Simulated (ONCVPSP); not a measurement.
## Cutoff test, francium, ONCV

ONCVPSP 4.0.1 input, shortened (lines: element, Z, core and valence counts, functional; n l f; lmax; l rc ep ncon nbas qcut; lloc lpopt rc5 dvloc0; l nproj debl; icmod fcfact rcfact), PBEsol, scalar-relativistic:

```
  Fr 87.00   13    4  -116133      upf
    1    0    2.00
    2    0    2.00
    2    1    6.00
    3    0    2.00
    3    1    6.00
    3    2   10.00
    4    0    2.00
    4    1    6.00
    4    2   10.00
    4    3   14.00
    5    0    2.00
    5    1    6.00
    5    2   10.00
    6    0    2.00
    6    1    6.00
    7    0    0.75
    7    1    0.25
    2
    0    3.00    0.00    3    7    3.20
    1    4.00    0.00    4    8    4.10
    2    4.20    0.18    4    7    2.10
    4    5    1.95    0.00
    0    3    3.10
    1    2    3.50
    2    3    1.70
    1    0.50    0.00
```

In the d channel the program set the typed energies aside and used 0.050, 1.750, 3.450 Ha.

Q: For each optimised wave give the share of its norm inside rc, the residual kinetic energy above qcut (Ha) and the cutoffs (Ha) for errors of 10, 1, 0.1 and 0.01 mHa per electron.

A:

```csv
wave,norm inside rc,residual KE,10 mHa,1 mHa,0.1 mHa,0.01 mHa
6s,0.968,2.0e-05,1.4,2.2,3.9,10.6
7s,0.068,4.0e-05,1.2,1.9,4.5,11.0
s projector 3,0.130,4.9e-02,7.5,24.6,31.6,55.5
6p,0.968,9.9e-10,2.5,3.5,4.4,5.2
7p,0.038,8.3e-08,1.2,2.3,3.2,3.9
d projector 1,0.193,6.7e-04,1.3,2.1,5.5,9.0
d projector 2,0.274,4.6e-01,3.5,7.4,11.7,13.7
d projector 3,0.212,1.2e+00,5.6,7.4,16.2,19.7
```

The occupied waves need 3.5 Ha and 4.5 Ha for 1 and 0.1 mHa. The cutoffs count occupied waves only; projector 3 of the s channel, the hardest unoccupied one, needs 25 Ha at the loose tolerance. Note: no bound ghost flagged; GHOST(+) flagged for s at 93.1 eV, d at 181.2 eV.

Time and hardware: the ONCVPSP run behind this took 12 s (wall time) on one thread (processor not recorded).
